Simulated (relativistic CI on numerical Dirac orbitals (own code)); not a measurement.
A reference radial Dirac CI calculation of U²⁺ gave the lowest total energy -27987.66418 Ha in 13 SCF steps, from this input:

```
atom U  Z=92  charge=2  electrons=90
nucleus A=238  rms_radius_fm=5.8571
hamiltonian dirac-coulomb  breit=on  qed=on  c_scale=1
orbitals kli  potential=per-configuration
slater_scale 1
correlation none
mixing on
grid step=0.0125 r_max=86.5
scf mixing=0.4 start=green max_iterations=150 tolerance=2e-08 node_fill=0.05
configurations
  [Rn] 5f4
end
```

One setting was then changed (and the iteration limit cut to 92), and the output read:

```
SCF 1: [Rn] 5f4
 iter      energy (Ha)   residual   last orbital (Ha)
    1    -28007.173736   2.93e+00     -2.25856
    2    -28047.721049   1.03e+00     -1.44825
    3    -28051.037552   3.73e-01     -1.32290
    4    -28051.444043   1.47e-01     -1.41004
    5    -28051.500697   7.18e-02     -1.37929
    6    -28051.509332   1.17e-02     -1.34033
orbital energies (Ha): 5p3/2 -7.5319  5d3/2 -4.2502  5d5/2 -3.9617  6s -2.2821  6p1/2 -1.6494  6p3/2 -1.3403  5f5/2 -0.6612  5f7/2 -0.6341
configuration averages (Ha): Dirac-Coulomb, Breit, QED
  5f4                         -28051.509332   37.561955   26.432248
levels: no., configuration, term, J, E (cm-1), weight
   1 5f4                    5I   4                0.0  0.91
   2 5f4                    5I   5             2464.3  0.95
   3 5f4                    5I   6             4933.2  0.95
   4 5f4                    5I   7             7298.4  0.90
   5 5f4                    5I   8             9536.2  0.81
   6 5f4                    5F   1            10751.2  0.86
   7 5f4                    5F   2            10865.3  0.69
   8 5f4                    3G   4            12504.5  0.27
   9 5f4                    5F   3            12556.2  0.82
  10 5f4                    5S   2            13523.3  0.74
  11 5f4                    3K   6            13851.8  0.93
  12 5f4                    5G   2            14585.2  0.77
  13 5f4                    5G   3            15037.3  0.55
  14 5f4                    3K   7            15074.1  0.49
lowest total energy -27987.659594 Ha
end: converged
```

Which setting was changed?
A. SCF tolerance
B. QED terms
C. configuration list
D. Breit term

A. The SCF tolerance 0.05. This setting is bad on purpose; its numbers may not be properties of the ion.
